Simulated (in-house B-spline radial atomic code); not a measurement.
Settings and results of a run for Fm5+ (an excited or competing configuration). Method: Dirac-Hartree-Fock, average of the jj configuration, Fermi nucleus of rms radius 5.88517 fm. Calculated with an all-electron radial atomic-structure program (B-spline basis).

In the input, a minus or plus after the letter marks the j = l - 1/2 or j = l + 1/2 subshell.

Command:
```bash
python run_scf.py task.json out
```
Settings (nuclear radius in fm, mass in u):
```
Z                100
configuration    1s2 2s2 2p6 3s2 3p6 3d10 4s2 4p6 4d10 4f14 5s2 5p6 5d10 5f+8 6s2 6p6 7g+1
hamiltonian      dirac
method           hf
spin_polarised   False
nucleus          fermi
rms_radius       5.88517
atomic_mass      257.09511
speed_of_light   137.035999084
```

Output (hartree, bohr):
```
 radial grid: 73 intervals, B-splines of order 8, outer radius 42.9825 bohr

 iter        energy (Eh)    residual
    1      -34825.391922    2.42e+00
    2      -34848.937968    6.10e-01
    3      -34855.438321    2.04e-01
    4      -34856.019970    7.02e-02
    5      -34856.086893    2.10e-02
    6      -34856.093764    5.07e-03
    7      -34856.094377    6.01e-04
    8      -34856.094388    1.68e-04
    9      -34856.094389    9.21e-06
   10      -34856.094389    1.77e-06
   11      -34856.094389    4.64e-08

 total energy                    -34856.09439
 kinetic                           44829.2128
 electron-nucleus                 -91698.5687
 electron-electron                 12013.2615

 first-order corrections (not in the total)
   Gaunt                            57.2299
   retardation                      -5.9676
   frequency dependence             -1.5084
   self-energy                      49.2308
   Uehling                         -14.0848
   Wichmann-Kroll                    0.8181
   recoil                            0.0403

 orbital      occ     eigenvalue          <r>       <r^2>       <1/r>       <r^4>       r_max    small
 1s1/2      2.000     -5259.5033    0.0120051 0.000205097     143.397 1.24187e-07    0.006923  1.55e-01
 2s1/2      2.000     -1025.0402    0.0494642  0.00297542     37.0054 1.60833e-05     0.04252  3.72e-02
 2p1/2      2.000      -990.6752    0.0395666   0.0020105     37.0011 8.96368e-06     0.02957  3.74e-02
 2p3/2      4.000      -775.6360    0.0509137  0.00316359      25.106 1.97559e-05     0.03957  3.05e-02
 3s1/2      2.000      -271.3090     0.129298   0.0193118     13.3215     0.00057      0.1206  1.29e-02
 3p1/2      2.000      -255.5496     0.120906   0.0172063     13.2324 0.000476542      0.1111  1.29e-02
 3p3/2      4.000      -204.5118     0.141127   0.0232016     10.0834 0.000845645      0.1306  1.09e-02
 3d3/2      4.000      -180.1700      0.12125   0.0172653     9.96671 0.000526178      0.0999  1.07e-02
 3d5/2      6.000      -170.4924     0.127091    0.018842     9.38883  0.00061598       0.105  1.02e-02
 4s1/2      2.000       -76.5348     0.278971   0.0880013      5.7024   0.0110679      0.2675  4.83e-03
 4p1/2      2.000       -69.1889     0.276099   0.0869104     5.59333   0.0110415      0.2629  4.73e-03
 4p3/2      4.000       -55.1747     0.313545     0.11174     4.54616   0.0181332      0.2991  4.00e-03
 4d3/2      4.000       -43.6255     0.307432    0.108856     4.36556   0.0181083      0.2861  3.76e-03
 4d5/2      6.000       -41.1423     0.318406    0.116562     4.16292   0.0207133      0.2963  3.58e-03
 4f5/2      6.000       -25.8836     0.301779    0.105708     3.90899   0.0192819       0.248  3.21e-03
 4f7/2      8.000       -25.2872     0.306365    0.108784     3.84045   0.0203521      0.2519  3.15e-03
 5s1/2      2.000       -20.6672     0.569723    0.362675     2.56387    0.183243      0.5455  1.64e-03
 5p1/2      2.000       -17.4688     0.585826     0.38515     2.45992    0.210008      0.5562  1.55e-03
 5p3/2      4.000       -13.9689     0.663416    0.493587     2.06494    0.345625      0.6274  1.27e-03
 5d3/2      4.000        -9.0308      0.72044    0.588089      1.8578    0.513544      0.6622  1.07e-03
 5d5/2      6.000        -8.8131     0.749475    0.636318     1.77031    0.602746      0.6866  9.92e-04
 5f7/2      8.000        -3.4756     0.965563      1.0877     1.33659     2.02219      0.8054  6.02e-04
 6s1/2      2.000        -5.4733      1.20476      1.6154     1.12384     3.65553       1.124  4.46e-04
 6p1/2      2.000        -4.3088      1.29988     1.88473     1.02926     5.03846       1.198  3.83e-04
 6p3/2      4.000        -3.6140      1.47653     2.42761    0.880361     8.31079       1.364  3.04e-04
 7g9/2      1.000        -0.3767      10.1375     117.527    0.134999     18847.1       11.38  1.23e-05
```

Run time, properties included: 1.6 s on 1 thread of Arm Neoverse V2, on a shared host.

For the Dirac Hamiltonian the kinetic term is c α·p + (β - 1)c².
